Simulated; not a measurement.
Consider the substitution at a C–Si bond: `CC[Se][SiH2]C` + `CCC(=O)O` → `CCC(=O)OC` + `CC[Se][SiH3]`.

Program: an electronic-structure code. Geometries: PBE0-D4/def2-TZVP. ΔE: electronic, gas phase. CCSD(T)/CBS is the MP2 limit (def2-TZVPP, def2-QZVPP) plus CCSD(T) − MP2 in def2-TZVPP, frozen cores. DFT in def2-TZVPP. B3LYP here is the variant with VWN-RPA as its local correlation; programs differ in this. For Se outer-core shells are correlated without core-valence functions, which leaves a few kJ/mol of doubt a bond. Scalar relativity is left out up to krypton. One conformer a species, not always the lowest.

CCSD(T)/CBS gives +89.2 kJ/mol.

(1) Another level gave +85.3 kJ/mol. Which?
A. PBE0-D4/def2-TZVPP
B. CCSD/def2-TZVPP
C. B3LYP/def2-TZVPP
D. HF/def2-TZVPP

Largest T1 diagnostic among the species: 0.014.

## Answers

(1) B. CCSD/def2-TZVPP 85.3, PBE0-D4 90.8, B3LYP 80.6, HF/def2-TZVPP 74.1 kJ/mol.

The D4 term adds +3.5 kJ/mol with B3LYP and +1.9 kJ/mol with PBE0; it sums over pairs of atoms, weighted by their polarisabilities, and B3LYP, whose exchange is more repulsive, gets the larger term. In def2-TZVPP, CCSD(T) changes the Hartree–Fock value by +11.8 kJ/mol (the triples alone add +0.5 kJ/mol) and MP2 changes it by +18.9 kJ/mol.

CCSD(T)/CBS has its own doubt, a few kJ/mol and more with outer-core shells, so smaller differences from it don't rank the levels.

Wall-clock times of runs on species here (11 to 15 atoms): PBE0-D4/def2-TZVPP single point (4 runs), 2 to 8.5 s each on 2 to 4 threads, plus one NVIDIA H100 GPU for one of the runs; PBE0-D4/def2-TZVP vibrational analysis (3 runs), 1.8 to 3.2 min each on 2 to 4 threads, plus one NVIDIA H100 GPU for one of the runs. They ran on AMD EPYC 7R13 or Arm Neoverse V1 (where recorded). Some hosts and some GPUs were shared, and the program was a development build.
